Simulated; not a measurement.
Lr83+, 20 electrons, occupied as [Ar] 3d2. Calculated with a radial shooting solver on a logarithmic mesh with Libxc functionals: scalar-relativistic Kohn-Sham, r2SCAN, spin-polarised, spherical densities, finite nucleus; open shells are filled with parallel spins first (spin-orbit coupling, left out, can overturn this in heavy ions); meta-GGA in the generalised Kohn-Sham scheme; Fermi nuclear charge, rms radius 5.95 fm (estimated from 0.836 A^(1/3) + 0.57 fm).

Radial electron density D(r) = 4 pi r^2 rho(r):

r (bohr),D(r) (e/bohr),spin D(r)
0.0008358,33.22,-0.000446
0.0009274,37.46,-0.000501
0.001029,42.13,-0.000560
0.001151,47.68,-0.000630
0.001277,53.33,-0.000701
0.001417,59.46,-0.000776
0.001585,66.60,-0.000862
0.001759,73.69,-0.000945
0.001952,81.21,-0.00103
0.002183,89.70,-0.00113
0.002422,97.85,-0.00121
0.002688,106.2,-0.00130
0.003006,115.1,-0.00139
0.003336,123.2,-0.00145
0.003701,130.8,-0.00151
0.00414,138.3,-0.00154
0.004593,144.4,-0.00153
0.005097,149.2,-0.00145
0.005701,152.8,-0.00126
0.006326,154.5,-0.000911
0.007019,154.5,-0.000277
0.007851,152.6,0.000950
0.008711,149.4,0.00296
0.009666,145.1,0.00640
0.01081,140.0,0.0128
0.012,135.6,0.0230
0.01331,132.5,0.0398
0.01489,131.5,0.0700
0.01652,133.7,0.116
0.01833,139.2,0.189
0.0205,148.9,0.314
0.02275,160.5,0.496
0.02525,173.0,0.768
0.02824,185.3,1.21
0.03133,192.8,1.80
0.03477,194.5,2.61
0.03889,188.1,3.82
0.04315,174.4,5.28
0.04788,155.0,7.11
0.05355,131.5,9.46
0.05942,111.6,11.9
0.06593,97.43,14.4
0.07375,90.96,16.9
0.08183,92.62,18.7
0.0908,98.49,19.6
0.1016,104.0,19.3
0.1127,103.7,17.8
0.125,95.49,15.3
0.1399,78.66,11.9
0.1552,58.88,8.60
0.1722,39.29,5.63
0.1926,22.10,3.16
0.2137,11.25,1.63
0.2371,4.936,0.736
0.2652,1.697,0.264
0.2943,0.5234,0.0860
0.3266,0.1328,0.0233
0.3653,0.02382,0.00454
0.4053,0.003774,0.000784

D(r) has 3 maxima, at r = 0.00664, 0.0339, 0.107 bohr, and minima at 0.0145, 0.0755 bohr, inside which lie 1.82, 10.63 electrons.

The run behind this took 0.11 s of wall time on one thread (processor not recorded).
